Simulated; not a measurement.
Reaction (formal exchange of groups at the Sn–C bond): `FC[CH2][SnH3]` + CH₄ → `[CH3][SnH3]` + `CCF`

Calculated with an electronic-structure code (gas phase, PBE0-D4/def2-TZVP geometries, no zero-point term in ΔE). CBS: MP2 limit from def2 TZ/QZ plus the TZ coupled-cluster correction, frozen cores. This one scheme is used for every species. Functionals use def2-TZVPP. def2 core potentials past Kr. For Sn outer-core shells are correlated without core-valence functions, which leaves a few kJ/mol of doubt a bond. One conformer a species, not always the lowest.

`FC[CH2][SnH3]`:

Cartesian coordinates in Å:
```
F 2.472 0.368 -1.006
C 1.287 -0.268 -0.652
C 0.360 0.693 0.033
Sn -1.500 -0.229 0.609
H 0.851 -0.666 -1.574
H 1.557 -1.106 -0.002
H 0.124 1.531 -0.626
H 0.824 1.093 0.936
H -2.296 -0.833 -0.777
H -1.195 -1.518 1.687
H -2.483 0.936 1.372
```

CH₄:

```xyz
5

C     0.000    0.000    0.000
H     0.447   -0.075    0.991
H    -0.041    1.046   -0.302
H    -1.009   -0.411    0.025
H     0.603   -0.561   -0.714
```

`[CH3][SnH3]`:

```xyz
8

C     0.830    0.048   -0.795
Sn   -0.714   -0.041    0.684
H     1.492    0.890   -0.592
H     0.391    0.173   -1.785
H     1.414   -0.873   -0.780
H    -0.028   -0.230    2.238
H    -1.636    1.398    0.658
H    -1.749   -1.365    0.373
```

`CCF`:

Cartesian coordinates in Å:
```
C -0.476 -0.506 0.331
C 0.420 0.471 -0.378
F 1.342 1.003 0.510
H -1.201 -0.923 -0.372
H -1.023 -0.014 1.138
H 0.104 -1.327 0.754
H -0.148 1.306 -0.799
H 0.983 -0.011 -1.184
```

```tsv
species	LDA (SPW92) energy (Eh)
`FC[CH2][SnH3]`	-392.85799
CH₄	-40.11572
`[CH3][SnH3]`	-255.23723
`CCF`	-177.73552
```

(1) Work out ΔE.

Largest T1 diagnostic among the species: 0.012.

Answers

(1) ΔE = (-255.23723) + (-177.73552) − (-392.85799) − (-40.11572) = 0.00096 Eh = +2.5 kJ/mol. CCSD(T)/CBS gives +2.3 kJ/mol.

Leaving LDA and LC-ωPBE aside and taking each functional with its dispersion term where it has one, the values, not all of them listed here, spread over 3.6 kJ/mol, from B2PLYP to BLYP-D4. In def2-TZVPP, CCSD(T) changes the Hartree–Fock value by +9.4 kJ/mol (the triples alone add +1.7 kJ/mol) and MP2 changes it by +11.2 kJ/mol. The D4 term adds +3.9 kJ/mol with B3LYP and +2.2 kJ/mol with PBE0; it sums over pairs of atoms, weighted by their polarisabilities, and B3LYP, whose exchange is more repulsive, gets the larger term.

B3LYP here is the variant with VWN-RPA as its local correlation; programs differ in this.

Wall times of runs on species here (5 to 11 atoms): BLYP-D4/def2-TZVPP single point (4 runs), 0.25 to 1.3 s each on 2 to 4 threads; LC-wPBE/def2-TZVPP single point, 0.85 s on 4 threads; PBE0-D4/def2-TZVPP single point (4 runs), 0.25 to 1.6 s each on 2 to 4 threads; PBE0-D4/def2-TZVP relaxation (4 runs), 0.85 to 9.5 s each on 2 to 4 threads; CCSD(T)/def2-TZVPP single point (4 runs), 0.55 to 60 s each on 2 to 4 threads; PBE0-D4/def2-TZVP vibrational analysis (4 runs), 1.7 to 63 s each on 2 to 4 threads. The processor was AMD EPYC 9R45 (where recorded). Some hosts were shared with other jobs. The program was a development build.
